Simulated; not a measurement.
Reactions of C₆H₁₂ (`C=CCC(C)C`).

Program: an electronic-structure code. Geometries: PBE0-D4/def2-TZVP. ΔE: electronic, gas phase. CCSD(T)/CBS adds triple-zeta CCSD(T) − MP2 to the extrapolated MP2 energy (def2 sets, frozen cores). This one scheme is used for every species. Functionals use def2-TZVPP. Each species was taken in one conformer, which may not be the lowest.

```tsv
reaction	MP2/CBS(def2) (kJ/mol)	r2SCAN-D4 (kJ/mol)	HF/CBS(def2) (kJ/mol)	CCSD(T)/CBS(def2) (kJ/mol)
`C=CCC(C)C` + `CC(O)(F)F` → `COC(C)(F)F` + `C=CCCC`	70	59	45	63
`C=CCC(C)C` + `[SiH3]O[Si]S` → `CS[Si]O[SiH3]` + `C=CCCC`	14	9	9	13
`C=CCC(C)C` + `[F][AlH][F]` → `C=C[CH2][Al]([F])[F]` + `CCC`	-34	-52	-32	-34
`C=CCC(C)C` + HCl → `CC(C)CCl` + `C=C`	26	23	15	24
`C=CCC(C)C` + `[NH2][AlH][Cl]` → `CC(C)[NH][AlH][Cl]` + `C=CC`	32	22	18	27
`C=CCC(C)C` + `S[Si](Cl)(Cl)Cl` → `C=CS[Si](Cl)(Cl)Cl` + `CC(C)C`	8	4	21	11
`C=CCC(C)C` + `CC(=O)O` → `C=COC(C)=O` + `CC(C)C`	40	24	23	34
```

Largest T1 diagnostic: 0.015, for `CC(=O)O`.

Wall times of runs on species here: PBE0-D4/def2-TZVP vibrational analysis (15 runs), 1.5 s to 5 min each. They ran on 2 to 4 threads of various AMD EPYC, Arm Neoverse and Intel Xeon processors (where recorded). Some shared hosts; development build.
